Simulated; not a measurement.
All-electron atom: Rf in [Rn] 5f14 6d2 7s2. All-electron calculation, Dirac Kohn-Sham, LDA (Slater exchange, Perdew-Wang correlation), spin-unpolarised, spherical densities, point nucleus; open shells fill j = l - 1/2 first. Program: a radial shooting solver on a logarithmic mesh with Libxc functionals.

Unscreened Slater integrals over Kohn-Sham orbitals (hartree). Large and small components are both included. Empty in this configuration: 7p1/2.

integral,value
"F0(6d3/2,6d3/2)",0.34166
"F2(6d3/2,6d3/2)",0.16926
"F0(6d3/2,7s1/2)",0.29846
"G2(6d3/2,7s1/2)",0.11994
"F0(6d3/2,5f7/2)",0.44851
"F2(6d3/2,5f7/2)",0.12118
"G3(6d3/2,5f7/2)",0.044880
"G5(6d3/2,5f7/2)",0.033852
"F0(6d3/2,5f5/2)",0.45001
"F2(6d3/2,5f5/2)",0.11740
"G1(6d3/2,5f5/2)",0.053399
"G3(6d3/2,5f5/2)",0.041140
"F0(6d3/2,7p1/2)",0.24086
"G1(6d3/2,7p1/2)",0.091906
"F0(7s1/2,7s1/2)",0.27494
"F0(7s1/2,5f7/2)",0.35285
"G3(7s1/2,5f7/2)",0.015636
"F0(7s1/2,5f5/2)",0.35362
"G3(7s1/2,5f5/2)",0.014639
"F0(7s1/2,7p1/2)",0.23012
"G1(7s1/2,7p1/2)",0.14088
"F0(5f7/2,5f7/2)",0.94717
"F2(5f7/2,5f7/2)",0.46958
"F4(5f7/2,5f7/2)",0.30741
"F6(5f7/2,5f7/2)",0.22616
"F0(5f7/2,5f5/2)",0.96198
"F2(5f7/2,5f5/2)",0.47735
"F4(5f7/2,5f5/2)",0.31273
"G2(5f7/2,5f5/2)",0.47633
"G4(5f7/2,5f5/2)",0.31219
"G6(5f7/2,5f5/2)",0.22981
"F0(5f7/2,7p1/2)",0.26658
"G4(5f7/2,7p1/2)",0.0070407
"F0(5f5/2,5f5/2)",0.97748
"F2(5f5/2,5f5/2)",0.48595
"F4(5f5/2,5f5/2)",0.31875
"F0(5f5/2,7p1/2)",0.26695
"G2(5f5/2,7p1/2)",0.0075397
"F0(7p1/2,7p1/2)",0.20296

The run behind this took 0.35 s on one thread (processor not recorded).
